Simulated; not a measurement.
The same redistribution along the group O, S, Se.

Calculated with an electronic-structure code (gas phase, PBE0-D4/def2-TZVP geometries, no zero-point term in ΔE). CCSD(T)/CBS is the MP2 limit (def2-TZVPP, def2-QZVPP) plus CCSD(T) − MP2 in def2-TZVPP, frozen cores. This one scheme is used for every species. def2 core potentials past Kr. For In, Se outer-core shells are correlated without core-valence functions, which leaves a few kJ/mol of doubt a bond. Scalar relativity is left out up to krypton. Each species was taken in one conformer, which may not be the lowest.

Order these by ΔE at CCSD(T)/CBS, lowest first. (Best estimate.)
A. `SS` + `C[CH2][In]([F])[F]` → `[F][In]([F])[SH]` + `CCS`
B. hydrogen peroxide + `C[CH2][In]([F])[F]` → `[OH][In]([F])[F]` + ethanol
C. `[SeH][SeH]` + `C[CH2][In]([F])[F]` → `[F][In]([F])[SeH]` + `CC[SeH]`

B (-66.4 kcal/mol), A (-20.5 kcal/mol), C (-17.6 kcal/mol).

Largest T1 diagnostic: 0.018, for `[OH][In]([F])[F]`.

Wall times of runs on species here: PBE0-D4/def2-TZVP vibrational analysis (10 runs), 4 s to 2.6 min each. They ran on 2 to 4 threads of various AMD EPYC, Arm Neoverse and Intel Xeon processors (where recorded). Some shared hosts; development build.
